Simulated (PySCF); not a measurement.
## Correlation energy of Sn (tin, neutral)

[Kr] 4d10 5s1 5p2 6s1, high-spin 5P determinant (an excited configuration). All numbers are calculated (PySCF 2.14, a scalar-relativistic core potential, in aug-cc-pVTZ-PP with one added diffuse shell each of d, f type with ECP28MDF (6s5p5d3f, 67 functions)). Frozen: 4s2 4p6 4d10; 4 electrons correlated.

```csv
level,correlation energy (mhartree)
CCSD,-18.79
(T),-0.34
CCSD(T),-19.13
```

Diagnostics: T1 = 0.013, D1 = 0.0347, largest double amplitude 0.037.

Task: Is a single reference adequate?

Result: Yes, within this model without spin-orbit coupling: T1 lies below 0.03 and no double amplitude reaches 0.07.
